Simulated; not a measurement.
Hf V, 68 electrons, occupied as [Xe] 4f14 (the NIST ground configuration).

Calculated with a radial shooting solver on a logarithmic mesh with Libxc functionals: Dirac Kohn-Sham, RPBE, spin-unpolarised, spherical densities, point nucleus.

Energy parts (eV):
total: -410765.39
kinetic: 459601.04
electron-nucleus: -1020299.87
Hartree: 158343.80
exchange-correlation: -8410.37

Orbitals (lengths in bohr, moments of r in powers of bohr; <r^-3> diverges for s and p1/2):
| orbital | occ. | eigenvalue (eV) | <r> | <r^-3> | small-component weight |
|---|---|---|---|---|---|
| 1s1/2 | 2 | -65244.92 | 0.01898 | - | 7.34e-02 |
| 2s1/2 | 2 | -11185.03 | 0.07976 | - | 1.65e-02 |
| 2p1/2 | 2 | -10682.50 | 0.06612 | - | 1.66e-02 |
| 2p3/2 | 4 | -9490.629 | 0.07385 | 14840 | 1.51e-02 |
| 3s1/2 | 2 | -2580.054 | 0.2081 | - | 5.41e-03 |
| 3p1/2 | 2 | -2357.674 | 0.1981 | - | 5.35e-03 |
| 3p3/2 | 4 | -2102.218 | 0.2124 | 3320 | 4.92e-03 |
| 3d3/2 | 4 | -1726.707 | 0.1863 | 571.3 | 4.80e-03 |
| 3d5/2 | 6 | -1670.996 | 0.1908 | 490.5 | 4.68e-03 |
| 4s1/2 | 2 | -552.5974 | 0.4681 | - | 1.76e-03 |
| 4p1/2 | 2 | -461.5387 | 0.4747 | - | 1.67e-03 |
| 4p3/2 | 4 | -403.1388 | 0.5075 | 759.0 | 1.51e-03 |
| 4d3/2 | 4 | -253.7092 | 0.5287 | 113.3 | 1.31e-03 |
| 4d5/2 | 6 | -243.0177 | 0.5402 | 95.31 | 1.27e-03 |
| 4f5/2 | 6 | -58.7215 | 0.6636 | 16.07 | 8.48e-04 |
| 4f7/2 | 8 | -56.9679 | 0.6750 | 15.31 | 8.28e-04 |
| 5s1/2 | 2 | -107.6114 | 1.125 | - | 3.78e-04 |
| 5p1/2 | 2 | -81.4422 | 1.239 | - | 3.09e-04 |
| 5p3/2 | 4 | -73.2661 | 1.333 | 105.0 | 2.70e-04 |

The highest occupied level is 4f7/2 at -56.968 eV. For comparison, the ionisation energy in NIST's Atomic Spectra Database is 68.37 eV (semi-empirical). In exact Kohn-Sham theory the highest level is minus the ionisation energy, but local and semilocal functionals leave it too shallow, through self-interaction and a potential that decays too fast; potentials with the right tail come closer. The density falls to 0.001 e/bohr^3 at r = 2.89 bohr. Summed over all electrons, <r^2> = 28.76 bohr^2, which gives a Langevin (diamagnetic) susceptibility term of -22.8 x 10^-6 cm^3/mol.

The run behind this took 0.16 s (wall time) on one thread (processor not recorded).
